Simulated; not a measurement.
Reactions of H₈N₂Si₂Sn (`[NH2][Sn][N]([SiH3])[SiH3]`).

Program: an electronic-structure code. Geometries: PBE0-D4/def2-TZVP. ΔE: electronic, gas phase. CBS: MP2 limit from def2 TZ/QZ plus the TZ coupled-cluster correction, frozen cores. This one scheme is used for every species, atoms too. Functionals use def2-TZVPP. No spin–orbit coupling; open shells (•) take unrestricted orbitals. Spin–orbit coupling would lower the free atoms: a little for Si; strongly for Sn. def2 core potentials past Kr. For Br, Sn outer-core shells are correlated without core-valence functions, so the limit isn't a true one: a few kJ/mol of doubt a bond, and 10 to 20 or more in all where bonds break to atoms. Scalar relativity is left out up to krypton. One conformer a species, not always the lowest.

```csv
reaction,PBE0-D4 (kJ/mol),B2PLYP (kJ/mol)
`[NH2][Sn][N]([SiH3])[SiH3]` → 8 H• + 2 N• + 2 Si• + Sn•,4010,4013
`[NH2][Sn][N]([SiH3])[SiH3]` + H₂S → `[NH2][Sn][SH]` + `[SiH3]N[SiH3]`,-52,-52
`[NH2][Sn][N]([SiH3])[SiH3]` + H–F → `[NH2][Sn][F]` + `[SiH3]N[SiH3]`,-52,-66
`[NH2][Sn][N]([SiH3])[SiH3]` + CH₃OH → `C[O][Sn][NH2]` + `[SiH3]N[SiH3]`,-6,-17
`[NH2][Sn][N]([SiH3])[SiH3]` + HCl → `[NH2][Sn][Cl]` + `[SiH3]N[SiH3]`,-88,-93
`[NH2][Sn][N]([SiH3])[SiH3]` + HBr → `[NH2][Sn][Br]` + `[SiH3]N[SiH3]`,-103,-106
`[NH2][Sn][N]([SiH3])[SiH3]` + CH₃SH → `C[S][Sn][NH2]` + `[SiH3]N[SiH3]`,-43,-41
```

**Question.** Give the CCSD(T)/CBS values in the same order. (Estimate.)

**Answer.** The program gave: 4091, -40, -45, -5, -79, -94, -33 kJ/mol.

Largest T1 diagnostic: 0.017, for `[NH2][Sn][F]`.

Wall-clock times of runs on species here (2 to 13 atoms): PBE0-D4/def2-TZVPP single point (14 runs), 0.15 to 7.5 s each on 2 to 4 threads, plus one NVIDIA H100 GPU for one of the runs; PBE0-D4/def2-TZVP vibrational analysis (13 runs), 1.2 s to 2.9 min each on 2 to 4 threads. They ran on various AMD EPYC, Arm Neoverse and Intel Xeon processors (where recorded). Some hosts and some GPUs were shared, so the times are rough. The program was a development build.
